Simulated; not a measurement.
Po4+, 80 electrons, occupied as [Kr] 4d10 4f14 5s2 5p5.75 5d10 6s2 6p0.25 (fractional occupations, a model configuration). Calculated with a radial shooting solver on a logarithmic mesh with Libxc functionals: scalar-relativistic Kohn-Sham, PBE, spin-polarised, spherical densities, point nucleus; open shells are filled with parallel spins first (spin-orbit coupling, left out, can overturn this in heavy ions).

Normalised radial functions P(r) = r R(r), r in bohr:

| r | 5p up | 6s up |
|---|---|---|
| 0.002045 | 0.0107 | 0.0693 |
| 0.002772 | 0.0174 | 0.0815 |
| 0.003786 | 0.0287 | 0.0931 |
| 0.005132 | 0.0461 | 0.1009 |
| 0.007011 | 0.0737 | 0.1014 |
| 0.009501 | 0.1135 | 0.0891 |
| 0.01298 | 0.1700 | 0.0573 |
| 0.01759 | 0.2379 | 0.0043 |
| 0.02403 | 0.3067 | -0.0675 |
| 0.03257 | 0.3404 | -0.1333 |
| 0.0445 | 0.2864 | -0.1548 |
| 0.06031 | 0.0990 | -0.0875 |
| 0.08239 | -0.2090 | 0.0702 |
| 0.1117 | -0.4541 | 0.2089 |
| 0.1525 | -0.3681 | 0.1629 |
| 0.2067 | 0.1326 | -0.1005 |
| 0.2824 | 0.6482 | -0.3122 |
| 0.3828 | 0.5047 | -0.1249 |
| 0.5188 | -0.3282 | 0.3179 |
| 0.7087 | -1.1210 | 0.4450 |
| 0.9605 | -1.1734 | -0.0232 |
| 1.312 | -0.6775 | -0.6657 |
| 1.778 | -0.2325 | -0.8761 |
| 2.429 | -0.0414 | -0.5997 |
| 3.293 | -0.0035 | -0.2323 |
| 4.498 | -0.0001 | -0.0431 |
| 6.096 | 0.0000 | -0.0034 |
| 8.328 | 0.0000 | -0.0001 |

5p up: eigenvalue -148.94 eV, 3 radial nodes at r = 0.0672, 0.193, 0.467 bohr, <r> = 0.917 bohr, 90 % of the charge inside 1.32 bohr. 6s up: eigenvalue -54.782 eV, 5 radial nodes at r = 0.0180, 0.0727, 0.187, 0.418, 0.950 bohr, <r> = 1.87 bohr, 90 % of the charge inside 2.66 bohr.

Cost: the calculation behind this needed 0.34 s (wall time) on one thread of Arm Neoverse V2. The host was shared, so the time is rough.
